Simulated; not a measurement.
Consider the redistribution: `C[O][Ti]([OH])([F])[F]` + `[CH3][Al-]1([OH])[O]C=CC=[O+]1` → `[OH][Ti-]1([F])([F])[O]C=CC=[O+]1` + `C[O][Al]([CH3])[OH]`.

Isolated molecules relaxed with PBE0-D4/def2-TZVP; ΔE leaves out vibrations. CCSD(T)/CBS is the MP2 limit (def2-TZVPP, def2-QZVPP) plus CCSD(T) − MP2 in def2-TZVPP, frozen cores. DFT in def2-TZVPP. B3LYP here is the variant with VWN-RPA as its local correlation; programs differ in this. For Ti outer-core shells are correlated without core-valence functions, which leaves a few kJ/mol of doubt a bond. Scalar relativity is left out up to krypton. One conformer a species, not always the lowest.

`C[O][Ti]([OH])([F])[F]`:

```xyz
10

C    -1.529   -0.646   -0.756
O    -0.375   -0.100   -0.199
Ti    0.984    0.828    0.379
O     2.087   -0.215    1.316
F     1.847    1.514   -1.000
F     0.396    2.139    1.405
H    -1.500   -0.553   -1.845
H    -1.602   -1.705   -0.492
H    -2.412   -0.124   -0.376
H     2.104   -1.139    1.567
```

`[CH3][Al-]1([OH])[O]C=CC=[O+]1`:

```xyz
15

C    -2.122   -0.307   -1.198
Al   -0.407    0.467   -0.704
O     0.254    1.838   -1.481
O     0.929   -0.802   -0.679
C     1.703   -1.045    0.291
C     1.609   -0.490    1.561
C     0.592    0.399    1.889
O    -0.311    0.809    1.104
H    -2.365   -1.184   -0.590
H    -2.941    0.408   -1.071
H    -2.137   -0.627   -2.244
H    -0.177    2.293   -2.200
H     2.503   -1.766    0.094
H     2.328   -0.773    2.317
H     0.543    0.781    2.913
```

`[OH][Ti-]1([F])([F])[O]C=CC=[O+]1`:

Cartesian coordinates in Å:
```
O -0.426 -1.668 1.861
Ti 0.805 -1.107 0.695
F 1.299 -2.686 0.061
F 2.351 -0.645 1.401
O 0.200 0.823 1.013
C -0.372 1.676 0.297
C -0.700 1.492 -1.047
C -0.383 0.307 -1.674
O 0.185 -0.694 -1.132
H -0.531 -2.597 2.085
H -0.618 2.631 0.776
H -1.186 2.283 -1.601
H -0.624 0.184 -2.735
```

`C[O][Al]([CH3])[OH]`:

Cartesian coordinates in Å:
```
C -1.118 1.720 -0.346
O -0.470 1.005 0.662
Al 0.415 -0.434 0.714
C 0.746 -1.525 -0.854
O 1.026 -0.914 2.219
H -0.696 2.728 -0.429
H -1.033 1.239 -1.330
H -2.184 1.822 -0.115
H 1.270 -0.960 -1.630
H 1.352 -2.400 -0.607
H -0.190 -1.879 -1.297
H 0.882 -0.402 3.013
```

```csv
level,ΔE (kJ/mol),difference from CCSD(T)/CBS
PBE-D4,96.6,6.4
r2SCAN-D4,96.5,6.3
PBE0-D4,100.3,10.1
B3LYP-D4,98.3,8.1
ωB97X-V,98.6,8.4
ωB97M-V,95.5,5.3
B2PLYP,99.2,9.0
PBE,97.0,6.8
r2SCAN,96.5,6.3
PBE0,100.6,10.4
B3LYP,99.0,8.8
HF/def2-TZVPP,97.8,7.6
MP2/def2-TZVPP,100.6,10.4
SCS-MP2/def2-TZVPP,99.5,9.3
CCSD/def2-TZVPP,93.8,3.6
CCSD(T)/def2-TZVPP,93.0,2.8
HF/def2-QZVPP,98.9,8.7
MP2/def2-QZVPP,99.4,9.2
SCS-MP2/def2-QZVPP,98.6,8.4
HF/CBS(def2),99.0,8.8
MP2/CBS(def2),97.8,7.6
CCSD/CBS(def2),91.0,0.8
CCSD(T)/CBS,90.2,0
```

Largest T1 diagnostic among the species: 0.023, so the coupled-cluster value is less sure than usual.

From PBE to PBE0 (25 % exact exchange), in def2-TZVPP and without D4, ΔE moves by +3.6 kJ/mol.

CCSD(T)/CBS has its own doubt, a few kJ/mol and more with outer-core shells, so smaller differences from it don't rank the levels.

Wall-clock times of runs on species here (10 to 15 atoms): PBE-D4/def2-TZVPP single point (4 runs), 2 to 14 s each on 2 to 4 threads, plus one NVIDIA H100 GPU for 3 of the runs; B3LYP-D4/def2-TZVPP single point (4 runs), 2.8 to 16 s each on 2 to 4 threads, plus one NVIDIA H100 GPU for 3 of the runs; wB97X-V/def2-TZVPP single point (4 runs), 3 to 15 s each on 2 to 4 threads, plus one NVIDIA H100 GPU for 3 of the runs; wB97M-V/def2-TZVPP single point (4 runs), 3.4 to 12 s each on 2 to 4 threads, plus one NVIDIA H100 GPU for 3 of the runs; CCSD(T)/def2-TZVPP single point (4 runs), 4.8 s to 2.4 min each on 2 to 4 threads, plus one NVIDIA H100 GPU for 3 of the runs; PBE0-D4/def2-TZVP vibrational analysis (3 runs), 1.7 to 3.4 min each on 2 to 4 threads, plus one NVIDIA H100 GPU for 2 of the runs. They ran on AMD EPYC 7R13 or Arm Neoverse V2. The hosts and some GPUs were shared with other jobs. The program was a development build.
